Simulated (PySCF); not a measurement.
Steps of a relaxation of [Y(CO3)]+

[Y(CO3)]+ (singlet). PySCF 2.14.0, RKS PBE0, Y def2-SVP with ECP28, O def2-SVP, C def2-SVP; non-relativistic Hamiltonian with scalar-relativistic core potentials where named; density fitting; no spin-orbit coupling. Origin of the start: template. Columns: position (Å) and force (eV/Å). Energies are counted from the last step; some of the 8 steps are shown. Forces carry noise of the integration grid, about 0.01 to 0.03 eV/Å.

Run from Python with OMP_NUM_THREADS=2. Where DIIS fails, smearing, a level shift and second-order steps follow.
It took 14 s on 2 threads of Arm Neoverse V2, with other jobs on the host, from the converged density of the start.

```xyz
5
step 0  E = 2.544 eV
Y     0.0000    0.0000   -1.1215     0.00    0.00    6.49
O     1.1000    0.0000    1.0116     0.31    0.00   -4.54
O    -1.1000    0.0000    1.0116    -0.31    0.00   -4.54
C     0.0000    0.0000    1.6916     0.00    0.00    6.01
O     0.0000    0.0000    2.9416     0.00    0.00   -3.42
```

```xyz
5
step 2  E = 0.366 eV
Y     0.0000    0.0000   -0.7391     0.00    0.00   -3.89
O     1.0886    0.0000    0.8143     0.94    0.00    3.37
O    -1.0886    0.0000    0.8143    -0.94    0.00    3.37
C     0.0000    0.0000    1.7498     0.00    0.00   -4.70
O     0.0000    0.0000    2.8954     0.00    0.00    1.85
```

```xyz
5
step 5  E = 0.001 eV
Y     0.0000    0.0000   -0.7817     0.00    0.00   -0.17
O     1.1005    0.0000    0.8668     0.00    0.00    0.16
O    -1.1005    0.0000    0.8668     0.00    0.00    0.16
C     0.0000    0.0000    1.7040     0.00    0.00    0.06
O     0.0000    0.0000    2.8789     0.00    0.00   -0.22
```

Question: Where does the relaxation end?

Answer: It converges at step 7 in C2v:
```xyz
5
step 7  E = 0
Y     0.0000    0.0000   -0.7843
O     1.1003    0.0000    0.8697
O    -1.1003    0.0000    0.8697
C     0.0000    0.0000    1.7031
O     0.0000    0.0000    2.8765
```

Question: How did the contacts change?

Answer: 
```csv
contact,start (Å),end (Å)
Y1–O2 (CO3),2.400,1.987
```
